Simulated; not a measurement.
Rf4+, 100 electrons, occupied as [Rn] 5f14.

All-electron calculation, non-relativistic Kohn-Sham, LDA (Slater exchange, Perdew-Wang correlation), spin-polarised, spherical densities, point nucleus; relativity is left out, which matters for an element this heavy. Program: a radial shooting solver on a logarithmic mesh with Libxc functionals.

Energy parts (eV):
part                       energy
total                  -934095.13
kinetic                 933870.62
electron-nucleus      -2213260.66
Hartree                 359455.42
exchange-correlation    -14160.51

Orbitals (lengths in bohr, moments of r in powers of bohr; <r^-3> diverges for s and p1/2):
1s: occ. 2; eigenvalue (eV) -129554.6
2s: occ. 2; eigenvalue (eV) -23065.29
2p: occ. 6; eigenvalue (eV) -22414.37; <r^-3> 41250
3s: occ. 2; eigenvalue (eV) -6074.024
3p: occ. 6; eigenvalue (eV) -5745.562; <r^-3> 9588
3d: occ. 10; eigenvalue (eV) -5129.697; <r^-3> 1769
4s: occ. 2; eigenvalue (eV) -1655.570
4p: occ. 6; eigenvalue (eV) -1497.149; <r^-3> 2628
4d: occ. 10; eigenvalue (eV) -1199.361; <r^-3> 453.1
4f: occ. 14; eigenvalue (eV) -781.1091; <r^-3> 124.7
5s: occ. 2; eigenvalue (eV) -397.1004
5p: occ. 6; eigenvalue (eV) -330.8462; <r^-3> 696.2
5d: occ. 10; eigenvalue (eV) -212.0311; <r^-3> 103.8
5f: occ. 14; eigenvalue (eV) -67.5481; <r^-3> 18.10
6s: occ. 2; eigenvalue (eV) -85.9989
6p: occ. 6; eigenvalue (eV) -66.7006; <r^-3> 110.9

The highest occupied level is 6p at -66.701 eV. The density falls to 0.001 e/bohr^3 at r = 3.14 bohr.

Time and hardware: the run behind this took 0.36 s of wall time on one thread (processor not recorded).
